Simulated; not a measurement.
Values are calculated unless marked as measured or tabulated.
Removal energies from the polonium ion Po4+, [Hg], by Delta-SCF beside the eigenvalue of the level emptied. Code: a radial shooting solver on a logarithmic mesh with Libxc functionals. Model: non-relativistic Kohn-Sham, PBE, spin-polarised, spherical densities, point nucleus. Open shells are filled with parallel spins first.

removed from              final configuration  Delta-SCF (eV)  -eigenvalue (eV)
6s                         [Xe] 4f14 5d10 6s1          53.103            48.098
5d                          [Xe] 4f14 5d9 6s2          85.477            76.958
5p            [Kr] 4d10 4f14 5s2 5p5 5d10 6s2          148.61            139.08
5s            [Kr] 4d10 4f14 5s1 5p6 5d10 6s2          186.42            176.53

Time and hardware: 5 timed runs behind this took 0.17 s of wall time each, on one thread (processor not recorded).
